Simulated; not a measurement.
```yaml
crystal:
  periodic: [false, false, false]
  atoms:
    - {symbol: Mg, position_ang: [-0.025878, -1.701491, -0.159320]}
    - {symbol: Mg, position_ang: [-0.692630, 0.964180, -1.273838]}
    - {symbol: Mg, position_ang: [0.908473, 0.697802, 1.311299]}
    - {symbol: Se, position_ang: [1.760086, 0.138577, -1.075932]}
    - {symbol: Se, position_ang: [-0.548030, 2.682963, 0.615833]}
    - {symbol: Se, position_ang: [0.547298, -1.598716, 2.305842]}
    - {symbol: Se, position_ang: [-1.949319, -1.183316, -1.723884]}
basis:
  gaussian: {orbitals: def2-TZVPD, initial_orbitals: start.molden}
total_charge: -1
magnetization: {spin_polarized: true, initial_magnetization: 1}
hamiltonian: {xc: pbe0, dispersion: d4}
scf: {omitted_lower_state_checks: [starts]}
output: {forces: true, orbitals: {seedname: orbitals}}
```

The file start.molden holds the orbitals of an earlier run on this structure, at another level or in another basis.

```sh
$ dft run in.yaml --threads 4 --pin off --events-out ev --progress --plain --max-ram 4787MiB
```

(1) Does this run fit into the memory that it is given?

Answers

(1) No. It has 333 basis functions, and the program plans for 6 GiB where 5 GiB are given.

Run time: the PBE0-D4/def2-TZVPD single point behind this (7 atoms in its input) lasted 4.2 s of wall time on 4 threads of Arm Neoverse V1. The host was shared, so the time is rough. The program was a development build.
